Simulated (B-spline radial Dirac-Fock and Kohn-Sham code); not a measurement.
# Electron momentum distribution of U²⁷⁺: Compton profiles

System: U²⁷⁺, configuration [Kr] 4d10 4f14 5s2 5p3.

Input of the calculation (task.json; shells as n, l, electrons):

```json
{"items": [{
  "Z": 92,
  "q": 27,
  "cfg": [[1, 0, 2], [2, 0, 2], [2, 1, 6], [3, 0, 2], [3, 1, 6], [3, 2, 10], [4, 0, 2], [4, 1, 6], [4, 2, 10], [4, 3, 14], [5, 0, 2], [5, 1, 3]],
  "A": 238,
  "rrms": 5.8571,
  "do": ["scatter"],
  "s": [0.0, 0.08, 0.1, 0.12, 0.15, 0.18, 0.22, 0.27, 0.33, 0.41, 0.5, 0.61, 0.74, 0.9, 1.1, 1.35, 1.64, 2.01, 2.45, 2.99, 3.66, 4.46, 5.45],
  "pz": [0, 0.1, 0.2, 0.3, 0.4, 0.5, 0.6, 0.8, 1.0, 1.2, 1.4, 1.6, 1.8, 2.0, 2.5, 3.0, 4.0, 5.0, 7.0, 10.0, 15.0, 20.0, 30.0, 40.0, 60.0, 100.0],
  "hv_scatter": [1000, 2000, 5000, 10000, 17479.3, 20000, 30000, 100000]
}]}
```

Command: `python xray_run.py task.json out`

Calculated with a B-spline atomic structure program, using the impulse approximation on configuration-average Dirac-Fock orbitals. pz is in atomic units of momentum; subshell profiles are per electron, for a selection of subshells; open shells are spread over both j values by their weights.

```
 pz   J total  J 1s1/2   J 2p1/2   J 4s1/2   J 5p3/2
  0     3.497  0.00743    0.0128     0.114     0.145
0.3     3.486  0.00743    0.0128     0.113     0.145
0.4     3.478  0.00743    0.0128     0.113     0.145
0.5     3.467  0.00743    0.0128     0.112     0.145
0.6     3.454  0.00743    0.0128     0.111     0.145
0.8     3.421  0.00743    0.0128     0.109     0.144
  1     3.379  0.00743    0.0128     0.106     0.142
1.2     3.330  0.00743    0.0128     0.103     0.139
1.4     3.274  0.00743    0.0128    0.0993     0.135
1.6     3.213  0.00743    0.0128    0.0952     0.129
1.8     3.148  0.00742    0.0128    0.0908     0.122
  2     3.080  0.00742    0.0128    0.0861     0.114
2.5     2.906  0.00742    0.0128    0.0736    0.0887
  3     2.741  0.00741    0.0128    0.0610    0.0626
  4     2.463  0.00740    0.0128    0.0388    0.0264
  5     2.224  0.00738    0.0128    0.0235    0.0159
  7     1.713  0.00733    0.0127    0.0127    0.0135
 10     1.060  0.00723    0.0126    0.0116   0.00327
 15    0.5345  0.00699    0.0120   0.00371   0.00161
 20    0.3047  0.00668    0.0110   0.00126  0.000690
 30    0.1227  0.00589   0.00788  0.000862  0.000116
 40   0.05919  0.00500   0.00493  0.000232  0.000102
 60   0.01954  0.00333   0.00166  3.76e-05  3.12e-05
100  0.004633  0.00132  0.000226  2.36e-05  2.26e-06
```

J(0) = 3.497. The 5s1/2 subshell gives the largest part, 12 %.

Mean momentum ⟨p⟩ by subshell (a.u.): 1s1/2 111, 2s1/2 39.6, 2p1/2 51.3, 2p3/2 41.3, 3s1/2 19.6, 3p1/2 23.4, 3p3/2 20.4, 3d3/2 24.5, 3d5/2 23.6, 4s1/2 10.6, 4p1/2 11.9, 4p3/2 10.7, 4d3/2 12.0, 4d5/2 11.7, 4f5/2 12.8, 4f7/2 12.7, 5s1/2 5.94, 5p1/2 6.46, 5p3/2 6.01.
